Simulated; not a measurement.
Input (r2SCANh/def2-TZVPD):

Input:
```yaml
crystal:
  periodic: [false, false, false]
  atoms:
    - {symbol: C, position_ang: [0.55798013, -0.80249177, 0.02841444]}
    - {symbol: C, position_ang: [-0.70200109, -0.40341838, 0.06593373]}
    - {symbol: F, position_ang: [-1.74277738, -1.28535688, 0.18411089]}
    - {symbol: F, position_ang: [-1.29708299, 0.83279059, 0.00825950]}
    - {symbol: Cl, position_ang: [1.66016877, 0.66520926, -0.13514250]}
basis:
  gaussian:
    orbitals: def2-TZVPD
hamiltonian:
  xc: {name: r2SCANh}
total_charge: -1
output: {forces: true}
```

End of the output:

```
mean field evaluation 1: about -20022.5828 eV, gradient 4.9e1 eV
mean field evaluation 2: about -19989.7877 eV, gradient 1.1e2 eV
mean field evaluation 4: about -20027.9323 eV, gradient 9.2e0 eV
mean field evaluation 8: about -20028.0957 eV, gradient 2.1e-1 eV
mean field evaluation 16: about -20028.1073 eV, gradient 5.0e-3 eV
mean field -20028.10728983 eV, -736.0193673625 hartree, gradient 8.5e-6 eV, S^2 0.000000; 0 other end points of the search recorded, 0 dependent functions left out
the calculation of the forces begins
reference -20028.10730869 eV, -736.0193680556 hartree; 24, 24 occupied and 176, 176 virtual orbitals, 1022 factors
Total energy: -20028.10730869 eV, -736.0193680556 hartree
Atom 0 at     0.557980    -0.802492     0.028414 Å, force     0.183680     0.136420    -0.019473 eV/Å
Atom 1 at    -0.702001    -0.403418     0.065934 Å, force    -0.313045     0.148796     0.005749 eV/Å
Atom 2 at    -1.742777    -1.285357     0.184111 Å, force     0.285165     0.264062    -0.033993 eV/Å
Atom 3 at    -1.297083     0.832791     0.008259 Å, force     0.106410    -0.313458     0.016962 eV/Å
Atom 4 at     1.660169     0.665209    -0.135142 Å, force    -0.262209    -0.235820     0.030754 eV/Å
Dipole moment:    -0.425503     0.385944    -0.005404 e Å
```
